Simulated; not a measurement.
Total energies of CH$_{4}$BFO$_{2}$, SMILES `OB(O)CF`.

```xyz
9

O     0.1863   -1.0737   -1.1176
B    -0.0947    0.0065   -0.3440
O    -0.7212    1.1433   -0.7700
C     0.3188   -0.0080    1.1813
F     0.9529   -1.1774    1.5643
H    -0.0857   -1.0139   -2.0360
H    -0.9774    1.1639   -1.6943
H     0.9875    0.8334    1.4011
H    -0.5666    0.1261    1.8151
```

The species carries charge 0 and has multiplicity 1. The structure was optimised at the PBE0-D4/def2-TZVP level. It is one conformer, not always the lowest. Basis def2-TZVPP, the Gaussian-basis code of the program.

RPA on PBE orbitals: Hartree–Fock energy of these orbitals -314.23712 Eh, correlation -1.53542 Eh (frozen core).

```tsv
functional	energy without D4 (Eh)	D4 term (kJ/mol)
PBE	-315.54539	-12.4
revPBE	-315.78701	-44.0
B97M-V	-315.82266	–
PBE0	-315.55586	-10.3
r2SCAN0	-315.69833	-3.5
HSE06 (plane-wave form)	-315.54128	-9.4
LC-ωPBE	-315.70866	–
ωB97X-V	-315.79164	–
ωB97M-V	-315.79701	–
B2PLYP	-315.68654	–
```

Q: Give the same for LDA (SPW92), BLYP, r2SCAN, B3LYP, r2SCANh, BHLYP, CAM-B3LYP, PBE-QIDH. (Best estimate.)

A: the program gave:
```tsv
functional	energy without D4 (Eh)	D4 term (kJ/mol)
LDA (SPW92)	-313.53530	–
BLYP	-315.83195	-28.1
r2SCAN	-315.73876	-3.1
B3LYP	-315.90367	-19.8
r2SCANh	-315.72214	-3.2
BHLYP	-315.75095	-13.5
CAM-B3LYP	-315.79169	-10.2
PBE-QIDH	-315.51552	–
```

B3LYP takes the VWN-RPA correlation (the form of Gaussian; ORCA's B3LYP/G). HSE06 is the plane-wave form, built on full-range PBE exchange. The double hybrids freeze the cores in their second-order part.

LC-ωPBE has ω = 0.4 bohr⁻¹.

Wall times of runs on this molecule (9 atoms): LC-wPBE/def2-TZVPP single point, 2.9 s; PBE0-D4/def2-TZVPP single point, 3.3 s; wB97X-V/def2-TZVPP single point, 9 s; wB97M-V/def2-TZVPP single point, 12 s; PBE0-D4/def2-TZVP relaxation, 29 s; PBE0-D4/def2-TZVP vibrational analysis, 2.3 min. They ran on 2 threads of Arm Neoverse V1. The hosts were shared, so the times are rough. The program was a development build.
